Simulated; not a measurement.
Reaction (formal exchange of groups at a Te–C bond): `[NH2][Zn][CH2][TeH]` + `C=CC` → `C=C(C)[TeH]` + `[CH3][Zn][NH2]`

Program: an electronic-structure code. Geometries: PBE0-D4/def2-TZVP. ΔE: electronic, gas phase. CCSD(T)/CBS is the MP2 limit (def2-TZVPP, def2-QZVPP) plus CCSD(T) − MP2 in def2-TZVPP, frozen cores. DFT in def2-TZVPP. Elements past krypton have def2 core potentials. For Te outer-core shells are correlated without core-valence functions, which leaves a few kJ/mol of doubt a bond. Scalar relativity is left out up to krypton. One conformer a species, not always the lowest.

```json
{"level": "PBE-D4", "ΔE (kJ/mol)": "-8.0"}
{"level": "r2SCAN-D4", "ΔE (kJ/mol)": "-6.6"}
{"level": "ωB97X-V", "ΔE (kJ/mol)": "-2.3"}
{"level": "r2SCAN", "ΔE (kJ/mol)": "-6.1"}
{"level": "HF/def2-TZVPP", "ΔE (kJ/mol)": "10.4"}
{"level": "MP2/def2-QZVPP", "ΔE (kJ/mol)": "-8.1"}
{"level": "MP2/CBS(def2)", "ΔE (kJ/mol)": "-7.3"}
{"level": "CCSD/CBS(def2)", "ΔE (kJ/mol)": "0.2"}
```

Q: What does CCSD(T)/CBS give? (An estimate is asked.)

A: the program gave: -2.2 kJ/mol. The listed levels differ from it by -5.8, -4.4, -0.1, -3.9, 12.6, -5.9, -5.1, 2.4 kJ/mol.

Largest T1 diagnostic among the species: 0.014.

In def2-TZVPP, CCSD(T) changes the Hartree–Fock value by −14.4 kJ/mol (the triples alone add −2.3 kJ/mol) and MP2 by −19.5 kJ/mol. The D4 term adds −3.8 kJ/mol with B3LYP and −2.0 kJ/mol with PBE0; it sums over pairs of atoms, weighted by their polarisabilities, and B3LYP, whose exchange is more repulsive, gets the larger term. From PBE to PBE0 (25 % exact exchange), in def2-TZVPP and without D4, ΔE moves by +3.5 kJ/mol.

CCSD(T)/CBS has its own doubt, a few kJ/mol and more with outer-core shells, so smaller differences from it don't rank the levels.

B3LYP here is the variant with VWN-RPA as its local correlation; programs differ in this.

Wall-clock times of runs on species here (8 to 10 atoms): PBE-D4/def2-TZVPP single point (4 runs), 1.1 to 2.4 s each; PBE0-D4/def2-TZVPP single point (4 runs), 1.2 to 3 s each; wB97X-V/def2-TZVPP single point (4 runs), 2.8 to 7.5 s each; MP2/def2-QZVPP single point (2 runs), 7.5 to 16 s each; PBE0-D4/def2-TZVP vibrational analysis (3 runs), 38 s to 2 min each; CCSD(T)/def2-TZVPP single point (2 runs), 11 s to 1.9 min each. They ran on 2 to 4 threads of Arm Neoverse V2 (where recorded). Some hosts were shared, and the program was a development build.
